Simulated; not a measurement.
Results of a calculation; reference values are marked as such.
Br3+, 32 electrons, occupied as [Ar] 3d10 4s2 4p2. Level of theory: Dirac Kohn-Sham, PBE, spin-unpolarised, spherical densities, finite nucleus; open shells fill j = l - 1/2 first; Fermi nuclear charge, rms radius 4.1629 fm (a radial shooting solver on a logarithmic mesh with Libxc functionals).

Unscreened Slater integrals over Kohn-Sham orbitals (hartree). Large and small components are both included. Empty in this configuration: 4p3/2.

\begin{tabular}{lr}
integral & value \\ \hline
F0(4p1/2,4p1/2) & 0.51457 \\
F0(4p1/2,4s1/2) & 0.54434 \\
G1(4p1/2,4s1/2) & 0.36898 \\
F0(4p1/2,3d5/2) & 0.66295 \\
G3(4p1/2,3d5/2) & 0.047523 \\
F0(4p1/2,3d3/2) & 0.66342 \\
G1(4p1/2,3d3/2) & 0.051105 \\
F0(4p1/2,4p3/2) & 0.51068 \\
G2(4p1/2,4p3/2) & 0.27105 \\
F0(4s1/2,4s1/2) & 0.58107 \\
F0(4s1/2,3d5/2) & 0.73655 \\
G2(4s1/2,3d5/2) & 0.066832 \\
F0(4s1/2,3d3/2) & 0.73713 \\
G2(4s1/2,3d3/2) & 0.066059 \\
F0(4s1/2,4p3/2) & 0.53957 \\
G1(4s1/2,4p3/2) & 0.36285 \\
F0(3d5/2,3d5/2) & 1.5576 \\
F2(3d5/2,3d5/2) & 0.74519 \\
F4(3d5/2,3d5/2) & 0.46867 \\
F0(3d5/2,3d3/2) & 1.5629 \\
F2(3d5/2,3d3/2) & 0.74746 \\
G2(3d5/2,3d3/2) & 0.74590 \\
G4(3d5/2,3d3/2) & 0.46913 \\
F0(3d5/2,4p3/2) & 0.65399 \\
F2(3d5/2,4p3/2) & 0.14400 \\
G1(3d5/2,4p3/2) & 0.049572 \\
G3(3d5/2,4p3/2) & 0.045864 \\
F0(3d3/2,3d3/2) & 1.5682 \\
F2(3d3/2,3d3/2) & 0.74977 \\
F0(3d3/2,4p3/2) & 0.65444 \\
F2(3d3/2,4p3/2) & 0.14311 \\
G1(3d3/2,4p3/2) & 0.049067 \\
G3(3d3/2,4p3/2) & 0.045426 \\
F0(4p3/2,4p3/2) & 0.50691 \\
F2(4p3/2,4p3/2) & 0.26932 \\
\end{tabular}

Timing: the calculation behind this took 0.13 s on one thread of Arm Neoverse N1. The host was shared with other jobs, which can slow a run.
